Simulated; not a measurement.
The numbers below are computed, except where a source is named.
Cl3+, configuration [Ne] 3s2 3p2 (the NIST ground configuration).

Code: a radial shooting solver on a logarithmic mesh with Libxc functionals. Model: scalar-relativistic Kohn-Sham, RPBE, spin-polarised, spherical densities, point nucleus; open shells are filled with parallel spins first.

Energy parts (Ry):
| part | energy |
|---|---|
| total | -917.57318 |
| kinetic | 921.91493 |
| electron-nucleus | -2143.70379 |
| Hartree | 358.27936 |
| exchange-correlation | -54.06367 |

Orbitals (lengths in bohr, moments of r in powers of bohr):
orbital  occ.  eigenvalue (Ry)      <r^4>
1s up       1        -205.6842  0.0003198
1s down     1        -205.6525  0.0003197
2s up       1        -21.88616    0.09788
2s down     1        -21.85887    0.09724
2p up       3        -17.40152    0.08932
2p down     3        -17.35965    0.08855
3s up       1         -4.42513      7.620
3s down     1         -4.17671      7.999
3p up       2         -3.40681      11.30
3p down     0         -3.16943      12.35
3d up       0         -1.98532      27.33
3d down     0         -1.78991      33.40
4s up       0         -1.54477      198.6

The highest occupied level is 3p up at -46.352 eV. Spin moment in Bohr magnetons: 2.

Run time: the run behind this took 0.18 s on one thread of Arm Neoverse N1. The host was shared with other jobs, which can slow a run.
